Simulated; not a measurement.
A nudged elastic band was laid between two geometries of C2H2ClSi (6 atoms, charge 0, multiplicity 2).

Computed with UKS PBE0/def2-SVP.

```
movable images  : 5
climbing image  : yes
spring          : 5.0 eV/Å²
optimiser       : quadratic models (default)
start path      : through a guess of the saddle point
force threshold : 0.03 eV/Å
iteration limit : 60
end points      : relaxed
```

Image 0:

```xyz
6
Properties=species:S:1:pos:R:3
C 0.721 0.649 -1.503
C 0.342 0.170 -0.447
Si -0.061 -0.635 1.128
Cl -1.831 -1.695 0.984
H 1.044 1.081 -2.435
H -0.172 0.367 2.226
```

Image 6:

```xyz
6
Properties=species:S:1:pos:R:3
C 0.731 0.640 -1.501
C 0.197 0.306 -0.456
Si -0.709 -0.045 1.076
Cl -1.589 -1.915 1.001
H 1.211 0.923 -2.422
H 0.201 0.027 2.255
```

(1) What changes between the two ends?

(2) Give the energies along the band, and the barrier.

(3) What is the geometry of the highest image?

(4) What are the harmonic wavenumbers there?

Answers

(1) No bond is made or broken. The height of Si3 over the plane of its neighbours goes from 0.56 to -0.56 Å. The two ends are copies of one structure, up to a mirror image or an exchange of like atoms. The height can change sign by an inversion or by a turn that exchanges like atoms.

(2) It converged. The highest image is number 3 of 0 to 6, 0.40 eV above the ends, which have the same energy within 2 meV. A vibrational analysis at the climbing image gives one clearly imaginary mode, 616i cm⁻¹: a first-order saddle point.

```json
{"image": "0", "path coordinate (Å)": "0.00", "energy (eV)": "0.00", "height of Si3 over the plane of its neighbours (Å)": "0.56"}
{"image": "1", "path coordinate (Å)": "0.22", "energy (eV)": "0.03", "height of Si3 over the plane of its neighbours (Å)": "0.48"}
{"image": "2", "path coordinate (Å)": "0.44", "energy (eV)": "0.22", "height of Si3 over the plane of its neighbours (Å)": "0.25"}
{"image": "3", "path coordinate (Å)": "0.66", "energy (eV)": "0.40", "height of Si3 over the plane of its neighbours (Å)": "0.00"}
{"image": "4", "path coordinate (Å)": "0.88", "energy (eV)": "0.22", "height of Si3 over the plane of its neighbours (Å)": "-0.25"}
{"image": "5", "path coordinate (Å)": "1.10", "energy (eV)": "0.03", "height of Si3 over the plane of its neighbours (Å)": "-0.48"}
{"image": "6", "path coordinate (Å)": "1.33", "energy (eV)": "0.00", "height of Si3 over the plane of its neighbours (Å)": "-0.56"}
```

(3) 
```xyz
6
Properties=species:S:1:pos:R:3
C 0.742 0.660 -1.545
C 0.280 0.248 -0.487
Si -0.375 -0.334 1.049
Cl -1.737 -1.865 1.045
H 1.145 1.023 -2.474
H -0.012 0.205 2.366
```

(4) 616i, 126, 302, 333, 550, 579, 726, 775, 790, 2053, 2358, 3471 cm⁻¹.

Time of the run: 2.5 min on 1 thread of Intel(R) Xeon(R) Processor @ 2.70GHz (shared host), peak memory 0.2 GiB.
